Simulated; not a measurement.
`C[O][Sn][CH3]` + `[OH][Ti]([OH])([F])[F]` → `C[O][Ti]([OH])([F])[F]` + `[CH3][Sn][OH]`  (substitution at a C–O bond)

Isolated molecules relaxed with PBE0-D4/def2-TZVP; ΔE leaves out vibrations. CCSD(T)/CBS is the MP2 limit (def2-TZVPP, def2-QZVPP) plus CCSD(T) − MP2 in def2-TZVPP, frozen cores. Elements past krypton have def2 core potentials. For Sn, Ti outer-core shells are correlated without core-valence functions, which leaves a few kJ/mol of doubt a bond. Scalar relativity is left out up to krypton. Each species was taken in one conformer, which may not be the lowest.

| level | ΔE (eV) |
| --- | --- |
| HF/def2-TZVPP | -0.23 |
| HF/def2-QZVPP | -0.22 |

Question: What does CCSD(T)/CBS give? (Best estimate.)

Answer: The calculation gave: -0.21 eV. The listed levels differ from it by -0.02, -0.01 eV.

Largest T1 diagnostic among the species: 0.023, so the coupled-cluster value is less sure than usual.

The D4 term adds +0.03 eV with B3LYP and +0.02 eV with PBE0; it sums over pairs of atoms, weighted by their polarisabilities, and B3LYP, whose exchange is more repulsive, gets the larger term.

B3LYP here is the variant with VWN-RPA as its local correlation; programs differ in this.

CCSD(T)/CBS has its own doubt, a few kJ/mol and more with outer-core shells, so smaller differences from it don't rank the levels.

Wall times of runs on species here (7 to 10 atoms): PBE0-D4/def2-TZVPP single point (4 runs), 1.9 to 5.5 s each on 2 threads, plus one NVIDIA H100 GPU for one of the runs; PBE0-D4/def2-TZVP vibrational analysis (3 runs), 31 to 72 s each on 2 threads, plus one NVIDIA H100 GPU for 2 of the runs. The processor was AMD EPYC 7R13. The hosts and some GPUs were shared with other jobs. The program was a development build.
